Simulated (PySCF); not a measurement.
Two species compared at the same levels of theory.

First species: C6H13NOSi.
SMILES: `C=C([SiH2]N)C(=O)CCC`

Second species: C6H13NOSi.
SMILES: `CCCN[Si@@H]1C=CCO1`

Levels: PBE0/pcSseg-1 for HOMO energy, LUMO energy and HOMO–LUMO gap. Geometries: GFN2-xTB. All species are isolated and taken at one optimised geometry, non-relativistic unless stated; the electronic structure was computed with PySCF and density fitting.

The conformers computed, where there is a choice (atom-mapped SMILES and torsion angles):
- `[CH3:1][CH2:2][CH2:3][NH:4][Si@@H:5]1[CH:6]=[CH:7][CH2:8][O:9]1`: C1–C2–C3–N4 62°, C2–C3–N4–Si5 72°, C3–N4–Si5–C6 -87°

The conformers of `C=C([SiH2]N)C(=O)CCC` aren't listed.

| property | column X | column Y |
| --- | --- | --- |
| HOMO energy | -7.15 eV | -6.76 eV |
| LUMO energy | -1.77 eV | -0.06 eV |
| HOMO–LUMO gap | 5.38 eV | 6.70 eV |

Problem. Which column belongs to which species?

Solution. Column X is the first species and column Y the second. The first has 22 atoms and 78 electrons, the second 22 and 78.

Problem. How does each property change from the first species to the second?

Solution. HOMO energy +0.39 eV; LUMO energy +1.71 eV; HOMO–LUMO gap +1.32 eV.

Of two timed runs behind this (PBE0/pcSseg-1 NMR shielding; inputs of 22 atoms), the shorter took 86 s of wall time and the longer 87 s, on one thread of Arm Neoverse N1. The hosts were shared, so the times are rough.
